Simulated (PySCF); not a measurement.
Isomers of C7H12NP.

All values: PBE0/pcSseg-1 (PySCF) at GFN2-xTB geometries, gas phase, one conformer each.

(1) Rank by the lowest Hirshfeld charge on any atom, lowest value first.
A. `[CH3:1][N:2]=[P:3]1([CH3:4])[CH:5]=[CH:6][CH2:7][CH:8]=[CH:9]1` with N2–P3–C5–C6 -130°, C5–C6–C7–C8 28°, C6–C7–C8–C9 -25°, N2–P3–C9–C8 144°
B. `[CH2:1]=[CH:2]/[CH:3]=[P:4]\[N:5]1[CH2:6][CH2:7][CH2:8][CH2:9]1` with C1–C2–C3–P4 -179°, C3–P4–N5–C6 21°, P4–N5–C6–C7 152°, N5–C6–C7–C8 33°, C6–C7–C8–C9 -39°, C7–C8–C9–N5 31°
C. `[CH3:1][c:2]1[cH:3][p:4][cH:5][n:6]1[CH:7]([CH3:8])[CH3:9]` with C5–N6–C7–C8 -62°
D. `[CH2:1]=[CH:2][C:3]1=[CH:4][P@:5]1(=[NH:6])[CH:7]([CH3:8])[CH3:9]` with C1–C2–C3–C4 -172°, C4–P5–C7–C8 96°
E. `[CH3:1][c:2]1[cH:3][n:4]([CH:5]([CH3:6])[CH3:7])[cH:8][p:9]1` with C3–N4–C5–C6 -62°
F. `[CH2:1]=[CH:2][CH2:3][P:4]([CH3:5])[CH2:6][CH2:7][C:8]#[N:9]` with C1–C2–C3–P4 -112°, C2–C3–P4–C5 174°, C3–P4–C6–C7 -179°, P4–C6–C7–C8 -179°

(2) Rank by HOMO–LUMO gap, highest first.
A. `[CH3:1][CH2:2][P:3]([CH2:4][C:5]#[N:6])[CH:7]1[CH2:8][CH2:9]1` with C1–C2–P3–C4 -173°, C2–P3–C4–C5 -67°, C2–P3–C7–C8 104°
B. `[CH3:1][N:2]=[P:3]1([CH3:4])[CH:5]=[CH:6][CH2:7][CH:8]=[CH:9]1` with N2–P3–C5–C6 -130°, C5–C6–C7–C8 28°, C6–C7–C8–C9 -25°, N2–P3–C9–C8 144°
C. `[CH3:1][c:2]1[cH:3][n:4]([CH:5]([CH3:6])[CH3:7])[cH:8][p:9]1` with C3–N4–C5–C6 -62°
D. `[CH2:1]=[CH:2][C:3]1=[CH:4][P@:5]1(=[NH:6])[CH:7]([CH3:8])[CH3:9]` with C1–C2–C3–C4 -172°, C4–P5–C7–C8 96°
E. `[CH2:1]=[CH:2][CH2:3][P:4]([CH3:5])[CH2:6][CH2:7][C:8]#[N:9]` with C1–C2–C3–P4 -112°, C2–C3–P4–C5 174°, C3–P4–C6–C7 -179°, P4–C6–C7–C8 -179°
F. `[CH2:1]=[CH:2]/[CH:3]=[P:4]\[N:5]1[CH2:6][CH2:7][CH2:8][CH2:9]1` with C1–C2–C3–P4 -179°, C3–P4–N5–C6 21°, P4–N5–C6–C7 152°, N5–C6–C7–C8 33°, C6–C7–C8–C9 -39°, C7–C8–C9–N5 31°

(3) Rank by HOMO energy, lowest first.
A. `[CH2:1]=[CH:2]/[CH:3]=[P:4]\[N:5]1[CH2:6][CH2:7][CH2:8][CH2:9]1` with C1–C2–C3–P4 -179°, C3–P4–N5–C6 21°, P4–N5–C6–C7 152°, N5–C6–C7–C8 33°, C6–C7–C8–C9 -39°, C7–C8–C9–N5 31°
B. `[CH2:1]=[CH:2][CH2:3][P:4]([CH3:5])[CH2:6][CH2:7][C:8]#[N:9]` with C1–C2–C3–P4 -112°, C2–C3–P4–C5 174°, C3–P4–C6–C7 -179°, P4–C6–C7–C8 -179°
C. `[CH3:1][CH2:2][c:3]1[cH:4][p:5][cH:6][n:7]1[CH2:8][CH3:9]` with C1–C2–C3–C4 -90°, C6–N7–C8–C9 -87°
D. `[CH3:1][N:2]=[P:3]1([CH3:4])[CH:5]=[CH:6][CH2:7][CH:8]=[CH:9]1` with N2–P3–C5–C6 -130°, C5–C6–C7–C8 28°, C6–C7–C8–C9 -25°, N2–P3–C9–C8 144°
E. `[CH3:1][CH2:2][P:3]([CH2:4][C:5]#[N:6])[CH:7]1[CH2:8][CH2:9]1` with C1–C2–P3–C4 -173°, C2–P3–C4–C5 -67°, C2–P3–C7–C8 104°
F. `[CH3:1][CH2:2][P:3]([CH3:4])[n:5]1[cH:6][cH:7][cH:8][cH:9]1` with C1–C2–P3–C4 170°, C2–P3–N5–C6 -127°

Answers

(1) D (-0.388 e), A (-0.328 e), F (-0.236 e), C (-0.162 e), B (-0.149 e), E (-0.123 e).

(2) A (7.63 eV), E (7.02 eV), C (6.15 eV), B (5.21 eV), D (4.68 eV), F (4.19 eV).

(3) E (-7.25 eV), B (-7.06 eV), F (-6.19 eV), C (-6.03 eV), D (-5.63 eV), A (-5.46 eV).

All values together:

```tsv
SMILES	μ (D)	HOMO (eV)	LUMO (eV)	lowest IAO charge (e)	highest IAO charge (e)	lowest Hirshfeld charge (e)	highest Hirshfeld charge (e)
Cc1cn(C(C)C)cp1	3.93	-6.10	0.05	-0.424 (C)	+0.216 (P)	-0.123 (C)	+0.051 (H)
C=CCP(C)CCC#N	4.00	-7.06	-0.04	-0.610 (C)	+0.486 (P)	-0.236 (N)	+0.157 (P)
CCP(CC#N)C1CC1	4.82	-7.25	0.38	-0.478 (C)	+0.520 (P)	-0.235 (N)	+0.184 (P)
N#CCP1CCCCC1	2.64	-7.13	0.24	-0.484 (C)	+0.494 (P)	-0.230 (N)	+0.167 (P)
CCP(C)n1cccc1	1.96	-6.19	0.64	-0.618 (C)	+0.632 (P)	-0.169 (C)	+0.225 (P)
CN=P1(C)C=CCC=C1	3.72	-5.63	-0.42	-0.820 (N)	+1.356 (P)	-0.328 (N)	+0.391 (P)
CCc1cpcn1CC	4.16	-6.03	0.02	-0.441 (C)	+0.254 (P)	-0.158 (C)	+0.053 (H)
CC[C@H](C)n1ccpc1	4.02	-6.25	-0.04	-0.428 (C)	+0.256 (P)	-0.153 (C)	+0.053 (H)
Cc1ccp(N(C)C)c1	0.73	-5.62	-1.29	-0.437 (N)	+0.652 (P)	-0.140 (N)	+0.182 (P)
Cc1cpcn1C(C)C	4.31	-6.00	0.06	-0.441 (C)	+0.254 (P)	-0.162 (C)	+0.056 (H)
C=CC1=C[P@]1(=N)C(C)C	2.91	-6.17	-1.49	-0.965 (N)	+1.285 (P)	-0.388 (N)	+0.360 (P)
C=C/C=P\N1CCCC1	2.83	-5.46	-1.27	-0.479 (C)	+0.500 (P)	-0.149 (C)	+0.128 (P)
```

Conformers: `[CH3:1][c:2]1[cH:3][n:4]([CH:5]([CH3:6])[CH3:7])[cH:8][p:9]1` with C3–N4–C5–C6 -62°; `[CH2:1]=[CH:2][CH2:3][P:4]([CH3:5])[CH2:6][CH2:7][C:8]#[N:9]` with C1–C2–C3–P4 -112°, C2–C3–P4–C5 174°, C3–P4–C6–C7 -179°, P4–C6–C7–C8 -179°; `[CH3:1][CH2:2][P:3]([CH2:4][C:5]#[N:6])[CH:7]1[CH2:8][CH2:9]1` with C1–C2–P3–C4 -173°, C2–P3–C4–C5 -67°, C2–P3–C7–C8 104°; `[N:1]#[C:2][CH2:3][P:4]1[CH2:5][CH2:6][CH2:7][CH2:8][CH2:9]1` with C2–C3–P4–C5 -48°, C3–P4–C5–C6 161°, P4–C5–C6–C7 -66°, C5–C6–C7–C8 63°, C6–C7–C8–C9 -63°; `[CH3:1][CH2:2][P:3]([CH3:4])[n:5]1[cH:6][cH:7][cH:8][cH:9]1` with C1–C2–P3–C4 170°, C2–P3–N5–C6 -127°; `[CH3:1][N:2]=[P:3]1([CH3:4])[CH:5]=[CH:6][CH2:7][CH:8]=[CH:9]1` with N2–P3–C5–C6 -130°, C5–C6–C7–C8 28°, C6–C7–C8–C9 -25°, N2–P3–C9–C8 144°; `[CH3:1][CH2:2][c:3]1[cH:4][p:5][cH:6][n:7]1[CH2:8][CH3:9]` with C1–C2–C3–C4 -90°, C6–N7–C8–C9 -87°; `[CH3:1][CH2:2][C@H:3]([CH3:4])[n:5]1[cH:6][cH:7][p:8][cH:9]1` with C1–C2–C3–C4 -176°, C2–C3–N5–C6 -119°; `[CH3:1][c:2]1[cH:3][cH:4][p:5]([N:6]([CH3:7])[CH3:8])[cH:9]1` with C4–P5–N6–C7 -161°; `[CH3:1][c:2]1[cH:3][p:4][cH:5][n:6]1[CH:7]([CH3:8])[CH3:9]` with C5–N6–C7–C8 -62°; `[CH2:1]=[CH:2][C:3]1=[CH:4][P@:5]1(=[NH:6])[CH:7]([CH3:8])[CH3:9]` with C1–C2–C3–C4 -172°, C4–P5–C7–C8 96°; `[CH2:1]=[CH:2]/[CH:3]=[P:4]\[N:5]1[CH2:6][CH2:7][CH2:8][CH2:9]1` with C1–C2–C3–P4 -179°, C3–P4–N5–C6 21°, P4–N5–C6–C7 152°, N5–C6–C7–C8 33°, C6–C7–C8–C9 -39°, C7–C8–C9–N5 31°.

Cost: 12 timed runs behind this (PBE0/pcSseg-1 NMR shielding; inputs of 21 atoms) took 35 s to 2.1 min of wall time each (median 54 s), on one thread of various Arm Neoverse processors (where recorded). Some hosts were shared with other jobs.
